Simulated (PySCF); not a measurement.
The gradient vanishes at this geometry of SiCCl2.

```xyz
4

Si     0.1745     0.0000    -1.0404
C      0.3612     0.0000     0.6598
Cl    -1.8163     0.0000    -1.6305
Cl     1.2764     0.0000     2.0124
```
Charge 0, spin multiplicity 1.

Is this stationary point a minimum or a saddle point for PBE0-D3(BJ)/def2-SVP, restricted, density fitting in PySCF? Give the evidence from the Hessian.

Minimum. Vibrational wavenumbers (cm⁻¹): 89, 190, 321, 518, 620, 1251. Grid noise in these wavenumbers is a few cm⁻¹. Another start of this set ends 2.65 kcal/mol lower at this level ([Si]=C(Cl)Cl; Cs). At the ClSiCCl geometry given above, the restricted singlet is unstable: a broken-symmetry unrestricted one lies 1.25 kcal/mol lower (<S²> = 0.46), a sign of diradical character.
